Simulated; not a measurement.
Results of a calculation; reference values are marked as such.
Species: Pa I. Configuration: [Rn] 5f2 6d1 7s2.

Code: a radial shooting solver on a logarithmic mesh with Libxc functionals. Model: scalar-relativistic Kohn-Sham, PBE, spin-polarised, spherical densities, finite nucleus; open shells are filled with parallel spins first (spin-orbit coupling, left out, can overturn this in heavy ions); Fermi nuclear charge, rms radius 5.6995 fm.

Energy parts (hartree):
total: -27190.6171
kinetic: 31795.2533
electron-nucleus: -68669.0806
Hartree: 10145.7198
exchange-correlation: -462.5096

Orbitals (lengths in bohr, moments of r in powers of bohr; <r^-3> diverges for s and p1/2):
orbital  occ.  eigenvalue (hartree)  <r^-3>      <r>       <r^4>
1s down     1             -4148.571       -  0.01388   2.077e-07
1s up       1             -4148.570       -  0.01388   2.077e-07
2s up       1             -772.5249       -  0.05827  0.00002860
2s down     1             -772.5244       -  0.05827  0.00002860
2p up       3             -644.6356   45340  0.05412  0.00002573
2p down     3             -644.6353   45340  0.05412  0.00002573
3s up       1             -194.3032       -   0.1503    0.001010
3s down     1             -194.2976       -   0.1503    0.001010
3p up       3             -158.6768   10950   0.1543    0.001194
3p down     3             -158.6710   10950   0.1543    0.001194
3d up       5             -127.1324    1229   0.1403   0.0009209
3d down     5             -127.1278    1229   0.1403   0.0009209
4s up       1             -49.13167       -   0.3260     0.02055
4s down     1             -49.12770       -   0.3260     0.02056
4p up       3             -37.48093    2860   0.3506     0.02840
4p down     3             -37.47762    2860   0.3506     0.02840
4d up       5             -25.54072   291.9   0.3642     0.03592
4d down     5             -25.53712   291.8   0.3642     0.03591
4f up       7             -12.82032   64.74   0.3622     0.04256
4f down     7             -12.81471   64.74   0.3622     0.04250
5s up       1             -10.81665       -   0.6826      0.3802
5s down     1             -10.79685       -   0.6820      0.3788
5p up       3              -7.24549   663.0   0.7684      0.6277
5p down     3              -7.21869   665.4   0.7675      0.6245
5d up       5              -3.43435   54.49   0.9074       1.328
5d down     5              -3.39910   54.79   0.9058       1.318
6s up       1              -1.69311       -    1.510       9.311
6s down     1              -1.64652       -    1.511       9.345
6p up       3              -0.84038   106.0    1.862       22.89
6p down     3              -0.79619   105.2    1.868       23.32
7s up       1              -0.16094       -    4.084       547.0
7s down     1              -0.13973       -    4.229       643.0
5f up       2              -0.10312   4.634    1.604       29.87
6d up       1              -0.09880   3.575    3.260       311.5
6d down     0              -0.06919   3.159    3.481       449.8
5f down     0              -0.05965   4.600    1.638       39.19

The highest occupied level is 6d up at -2.689 eV. For comparison, the ionisation energy in NIST's Atomic Spectra Database is 5.9 eV (semi-empirical). In exact Kohn-Sham theory the highest level is minus the ionisation energy, but local and semilocal functionals leave it too shallow, through self-interaction and a potential that decays too fast; potentials with the right tail come closer.

Run time: the run behind this needed 0.27 s of wall time on one thread (processor not recorded).
